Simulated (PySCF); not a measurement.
Isomers of C3H3FN2S, one GFN2-xTB conformer each. Single-point energies are computed at PBE0/pcSseg-1 (PySCF, gas phase, no added dispersion term), electronic only.

```tsv
SMILES	GFN2-xTB relative energy (kJ/mol)
Nc1csnc1F	22.5
FCc1ncsn1	0.0
```

Conformers: `[F:1][CH2:2][c:3]1[n:4][cH:5][s:6][n:7]1` with F1–C2–C3–N4 86°.

What does PBE0/pcSseg-1 give for the same structures?

| SMILES | PBE0/pcSseg-1 E (Eh) | PBE0/pcSseg-1 (kJ/mol) | GFN2-xTB (kJ/mol) | point group |
| --- | --- | --- | --- | --- |
| Nc1csnc1F | -723.09673 | 0.0 | 22.5 | near Cs |
| FCc1ncsn1 | -723.09474 | 5.2 | 0.0 | C1 |

GFN2-xTB puts FCc1ncsn1 lowest instead. As drawn, the lower has an N–H bond, which the higher lacks. Neighbours about 10 kJ/mol apart or less (Nc1csnc1F and FCc1ncsn1) can change places with a better method, another conformer or zero-point energy.

Which frontier levels, dipoles and rotational constants go with these structures?

```
   SMILES  HOMO (eV, PBE0/pcSseg-1)  LUMO (eV)  dipole (D)     A, B, C (MHz)
Nc1csnc1F                     -6.43      -0.77        4.05  3829, 2212, 1403
FCc1ncsn1                     -8.39      -1.67        2.76  6113, 1487, 1294
```

Timing: of two timed runs behind this (PBE0/pcSseg-1 NMR shielding; inputs of 10 atoms), the shorter needed 10 s of wall time and the longer 24 s, on one thread of Arm Neoverse V2 (where recorded). Some hosts were shared, so the times are rough.
